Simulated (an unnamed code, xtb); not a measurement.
C6H3NOS: which of two isomers lies lower

Structure X is `N#Cc1sccc1C=O`, a singlet and structure Y is `N#Cc1cccsc1=O`, a singlet. Both are isolated molecules in the gas phase, relaxed with B3LYP-D3(BJ)/def2-SVP; each stands in its lowest conformer found.

Energies in hartree; the thermal terms are from GFN2-xTB frequencies at re-optimised GFN2-xTB minima (ideal gas, soft modes damped towards free rotors, one conformer each, 298.15 K, 1 atm) and include the zero-point energy:

|  | X | Y |
| --- | --- | --- |
| E, CCSD(T)/def2-SVP | −756.676626 | −756.673459 |
| E, MP2/def2-SVP | −756.590359 | −756.582252 |
| E, MP2/def2-TZVPP | −757.420722 | −757.412635 |
| zero-point energy | 0.072246 | 0.072838 |
| H(298 K) − E | 0.081311 | 0.081719 |
| G(298 K) − E | 0.038712 | 0.039694 |

Question: Correct the CCSD(T) difference for the basis set by the MP2 change, then work out ΔE, ΔE₀, ΔH and ΔG for X → Y in kcal/mol (1 Eh = 627.51 kcal/mol) and the equilibrium ratio [Y]/[X].

Answer: 1. Differences Y − X: CCSD(T) +0.003167, MP2 in the small set +0.008107, MP2 in the large set +0.008087 Eh.
2. ΔE = +0.003167 + (+0.008087 − (+0.008107)) = +0.003147 Eh = +1.97 kcal/mol.
3. ΔE₀ = ΔE + ΔZPE = +0.003147 + (+0.000592) Eh = +2.35 kcal/mol.
4. ΔH = ΔE + (+0.000408) Eh = +2.23 kcal/mol.
5. ΔG = ΔE + (+0.000982) Eh = +2.59 kcal/mol, so ΔS = (ΔH − ΔG)/T = −5.1 J/(mol K).
6. kT = 0.9442 mEh, so K = [Y]/[X] = exp(−ΔG/kT) = exp(−4.37) ≈ 0.013.

Structure X is favoured at this temperature. An error of 1 kcal/mol in ΔG would change K by a factor of 5.4. GFN2-xTB, r2SCAN-D4/def2-SVP, B3LYP-D3(BJ)/def2-SVP gave ΔE the other sign. Mirror images and further conformers aren't counted.

As drawn, Y has 1 C–C, 2 C=C, 2 C–S in place of 2 C∷S, 3 C∷C (∷ is an aromatic bond). Structure X has a 5-membered ring (with an aromatic ring), Y a 6-membered ring.

Other levels gave ΔE = −3.3 (GFN2-xTB); +7.8 (HF/STO-3G, GFN2-xTB geometries); −2.5 (r2SCAN-D4/def2-SVP, GFN2-xTB geometries); −2.3 (B3LYP-D3(BJ)/def2-SVP); +1.2 (HF/def2-SVP); +5.1 (MP2/def2-SVP); +2.0 (CCSD(T)/def2-SVP) kcal/mol. The correlated steps freeze 13 core orbitals. Programs: unnamed code, xtb 6.7.1.

Wall time of the runs with 12 atoms in the input: unnamed code (10 runs), 0.2 to 32 s each. They ran on 4 threads of Arm Neoverse V2. Each time covers all that its run computed. The hosts were shared, and the unnamed code was a development build.
